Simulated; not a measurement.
The numbers below are computed, except where a source is named.
Fr34+, 53 electrons, occupied as [Kr] 4d10 4f7.

Code: a radial shooting solver on a logarithmic mesh with Libxc functionals. Model: non-relativistic Kohn-Sham, PBE, spin-polarised, spherical densities, point nucleus; open shells are filled with parallel spins first (spin-orbit coupling, left out, can overturn this in heavy ions); relativity is left out, which matters for an element this heavy.

Energy parts (hartree):
| part | energy |
|---|---|
| total | -21876.3142 |
| kinetic | 21873.1121 |
| electron-nucleus | -49530.8634 |
| Hartree | 6132.0739 |
| exchange-correlation | -350.6367 |

Orbitals (lengths in bohr, moments of r in powers of bohr; <r^-3> diverges for s and p1/2; r(max) is where P^2 peaks):
orbital  occ.  eigenvalue (hartree)       <r^4>   r(max)  <r^-3>      <r>
1s down     1             -3329.686   4.108e-07  0.01154       -  0.01739
1s up       1             -3329.685   4.108e-07  0.01154       -  0.01739
2s up       1             -606.2219  0.00006492  0.06256       -  0.07294
2s down     1             -606.1959  0.00006489  0.06256       -  0.07293
2p up       3             -586.7677  0.00004039  0.04845   23620  0.06155
2p down     3             -586.7528  0.00004036  0.04845   23620  0.06154
3s up       1             -181.7036    0.002090   0.1695       -   0.1818
3s down     1             -181.2472    0.002082   0.1694       -   0.1816
3p up       3             -172.3800    0.001822   0.1590    5312   0.1727
3p down     3             -171.9690    0.001813   0.1589    5331   0.1724
3d up       5             -155.0017    0.001176   0.1243   957.9   0.1500
3d down     5             -154.7122    0.001168   0.1242   961.4   0.1498
4s up       1             -72.87115     0.03535   0.3642       -   0.3766
4s down     1             -72.43343     0.03564   0.3646       -   0.3774
4p up       3             -68.63977     0.03570   0.3604    1495   0.3747
4p down     3             -68.19781     0.03604   0.3608    1481   0.3756
4d up       5             -60.87183     0.03513   0.3460   252.8   0.3670
4d down     5             -60.40804     0.03559   0.3466   250.0   0.3682
4f up       7             -50.55648     0.02962   0.2893   66.38   0.3434
4f down     0             -50.00853     0.03033   0.2904   65.93   0.3450

The highest occupied level is 4f up at -1375.7 eV. Summed over all electrons, <r^2> = 4.345 bohr^2, which gives a Langevin (diamagnetic) susceptibility term of -3.44 x 10^-6 cm^3/mol. Spin moment in Bohr magnetons: 7. The density falls to 0.001 e/bohr^3 at r = 1.09 bohr. Virial ratio -V/T = 2.00015.

Run time: the run behind this took 0.17 s (wall time) on one thread (processor not recorded).
